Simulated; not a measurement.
Dispersion coefficients C6 (hartree bohr^6) between ground-configuration atoms and ions, from the Casimir-Polder integral (3/pi) of alpha_A(iw) alpha_B(iw). Method: scalar-relativistic Kohn-Sham, LDA (Slater exchange, Perdew-Wang correlation), spin-polarised, spherical densities, finite nucleus; open shells are filled with parallel spins first (spin-orbit coupling, left out, can overturn this in heavy ions); Fermi nuclear charge, rms radius of each element as measured or else 0.836 A^(1/3) + 0.57 fm; computed with a radial shooting solver on a logarithmic mesh with Libxc functionals. Response by self-consistent Sternheimer equations with the Hartree and adiabatic LDA kernel, the relativistic mass of each level held fixed and spin-orbit coupling left out. For heavy and open-shell atoms this level of theory can miss by tens of per cent.

| C6 | Co | Hf | Sm | Mo | Te | Xe2+ | Ra |
|---|---|---|---|---|---|---|---|
| Co | 405.7 |  |  |  |  |  |  |
| Hf | 696.7 | 1203 |  |  |  |  |  |
| Sm | 1021 | 1789 | 2768 |  |  |  |  |
| Mo | 547.9 | 943.8 | 1394 | 742.2 |  |  |  |
| Te | 416.5 | 705.8 | 992.4 | 560.3 | 447.5 |  |  |
| Xe2+ | 168.2 | 281.1 | 375.3 | 226.7 | 192.3 | 91.22 |  |
| Ra | 1248 | 2188 | 3392 | 1706 | 1214 | 459.8 | 4159 |

Static polarisabilities (bohr^3): Co ([Ar] 3d7 4s2) 49.20, Hf ([Xe] 4f14 5d2 6s2) 94.82, Sm ([Xe] 4f6 6s2) 174.4, Mo ([Kr] 4d5 5s1) 71.31, Te ([Kr] 4d10 5s2 5p4) 40.70, Xe2+ ([Kr] 4d10 5s2 5p4) 12.70, Ra ([Rn] 7s2) 218.4. The combination rule 2 Ca Cb / ((alpha_b/alpha_a) Ca + (alpha_a/alpha_b) Cb) gives 161.6 for Co-Xe2+, against 168.2 from the integral.

Run times: 7 timed runs behind this took 1.5 to 3.9 s of wall time each (median 2.7 s), on one thread (processor not recorded).
